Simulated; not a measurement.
Reaction (ligand exchange at a Zn–O bond): `OB(O)[O][Zn][F]` + HCl → `[F][Zn][Cl]` + `OB(O)O`

Computed with an electronic-structure code on PBE0-D4/def2-TZVP structures; ΔE is electronic, products minus reactants. CBS: MP2 limit from def2 TZ/QZ plus the TZ coupled-cluster correction, frozen cores. This one scheme is used for every species. Functionals use def2-TZVPP. B3LYP here is the variant with VWN-RPA as its local correlation; programs differ in this. Scalar relativity is left out up to krypton. Each species was taken in one conformer, which may not be the lowest.

```tsv
level	ΔE (kJ/mol)	difference from CCSD(T)/CBS
PBE-D4	-93.0	1.9
r2SCAN-D4	-94.4	0.5
PBE0-D4	-100.2	-5.3
ωB97M-V	-96.7	-1.8
B2PLYP	-93.9	1.0
B3LYP	-98.8	-3.9
HF/def2-TZVPP	-114.7	-19.8
MP2/def2-TZVPP	-87.2	7.7
SCS-MP2/def2-TZVPP	-86.7	8.2
HF/def2-QZVPP	-115.0	-20.1
CCSD(T)/CBS	-94.9	0
```

Largest T1 diagnostic among the species: 0.016.

In def2-TZVPP, CCSD(T) changes the Hartree–Fock value by +28.8 kJ/mol (the triples alone add +3.5 kJ/mol) and MP2 by +27.5 kJ/mol. The D4 term adds +3.7 kJ/mol with B3LYP and +2.1 kJ/mol with PBE0; it sums over pairs of atoms, weighted by their polarisabilities, and B3LYP, whose exchange is more repulsive, gets the larger term.

Wall-clock times of runs on species here (2 to 8 atoms): PBE-D4/def2-TZVPP single point (4 runs), 0.25 to 3 s each; PBE0-D4/def2-TZVP vibrational analysis (3 runs), 1.5 s to 2.6 min each. They ran on 2 to 4 threads of various AMD EPYC and Arm Neoverse processors (where recorded). Some hosts were shared with other jobs. The program was a development build.
